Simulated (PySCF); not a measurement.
From HF to CCSD(T): MPb along the sixth-period p block

HF and CCSD(T) in PySCF with def2-SVP on every atom (core potentials on Tl, Pb, Bi, At), for the lowest determinant that a PBE0 search found; no spin–orbit coupling.

```tsv
molecule	state (unpaired electrons)	HF Re (Å)	HF ωe (cm⁻¹)	HF De (eV)	CCSD(T) Re (Å)	CCSD(T) ωe (cm⁻¹)	CCSD(T) De (eV)
TlPb	quartet (σ ↑, π ↑↑)	3.057	94.1	1.08	2.998	105	1.63
Pb2	triplet (π ↑↑)	2.860	153	0.49	2.936	133	1.74
BiPb	doublet (π ↑)	2.757	175	-0.20	2.848	144	1.51
AtPb	doublet (π ↑)	2.954	133	1.51	?	?	?
```

Task: Estimate the CCSD(T) values of AtPb by adding the mean shift from HF to CCSD(T) of the other rows, and compare with the calculation.

Result: The mean shifts are +3.6 pm, -13 cm⁻¹ and +1.17 eV, which give 2.990 Å, 120 cm⁻¹ and 2.68 eV. CCSD(T)/def2-SVP gives Re = 2.940 Å, ωe = 137 cm⁻¹, De = 2.36 eV.

Task: What are the mean differences of HF from CCSD(T) over the whole series?

Result: Re -2.3 pm, ωe +9 cm⁻¹, De -1.09 eV.

In a basis of this size CCSD(T) is itself not converged; it tends to give bonds that are too long and too weak.

Correlated steps freeze 8 core orbitals. UHF and ROHF references stand side by side, which adds small steps between rows. Correlated levels converge slowly with the basis: in double zeta they bind strong bonds too weakly, by up to about 1 eV, and carry superposition errors of some tenths. These are scalar-relativistic numbers at best; spin–orbit coupling would shift them, the dissociation energy most. UHF is strongly spin-contaminated for BiPb, so the ROHF reference used there is far from stable. A negative De means that the minimum lies above the separated atoms at that level. States were picked by a PBE0 search and need not be the measured ground states.
